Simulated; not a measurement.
SnEtMe3 (C5H14Sn). Total charge 0; singlet. Geometry r2SCAN-D4/def2-SVP, basis def2-TZVP.

```xyz
20

C    -0.9702   -0.1467    1.4523
C    -2.3945    0.0947    0.9556
C     0.1296   -1.5900   -1.5885
C     2.5031   -0.2815    0.6913
C     0.3629    1.8935   -1.1094
Sn    0.5169   -0.0337   -0.1328
H    -0.6916    0.5912    2.2248
H    -0.8802   -1.1397    1.9261
H    -3.1349    0.0338    1.7726
H    -2.5028    1.0916    0.4962
H    -2.6930   -0.6460    0.1948
H     0.8625   -1.5387   -2.4080
H    -0.8779   -1.4734   -2.0158
H     0.1983   -2.5835   -1.1199
H     3.2594   -0.2371   -0.1071
H     2.5883   -1.2537    1.1999
H     2.7173    0.5146    1.4205
H     1.1488    2.0000   -1.8728
H     0.4741    2.7082   -0.3776
H    -0.6161    1.9965   -1.6020
```

```tsv
run	HOMO (eV)	LUMO (eV)
A	-7.18	0.55
B	-6.16	-0.40
C	-6.24	0.31
D	-6.98	0.22
E	-6.03	-0.25
F	-8.24	1.15
```

In the def2 sets Sn takes a core potential; there is no spin–orbit coupling. B3LYP takes the VWN-RPA correlation.

Question: The runs used B3LYP, BHLYP, LDA (SPW92), PBE, PBE0, r2SCAN. Estimate which is which.

Answer: A PBE0 (25 % exact exchange); B LDA (SPW92) (0 % exact exchange); C r2SCAN (0 % exact exchange); D B3LYP (20 % exact exchange); E PBE (0 % exact exchange); F BHLYP (50 % exact exchange). Exact exchange lowers occupied and raises empty levels; among semilocal functionals meta-GGAs tend to open the gap a little, and such runs are hard to tell apart. The gap grows from 5.76 eV (LDA (SPW92)) to 9.39 eV (BHLYP).

Time and hardware: 6 timed runs behind this (inputs of 20 atoms) took 2.1 to 7 s of wall time each (median 5.5 s), on 4 threads of Arm Neoverse V2. Among them: r2SCAN-D4/def2-TZVP single point, 7 s. Launch command: `dft run in.yaml --threads 4 --pin off --events-out ev --progress --plain --max-ram 4787MiB`. The hosts were shared, and the program was a development build.
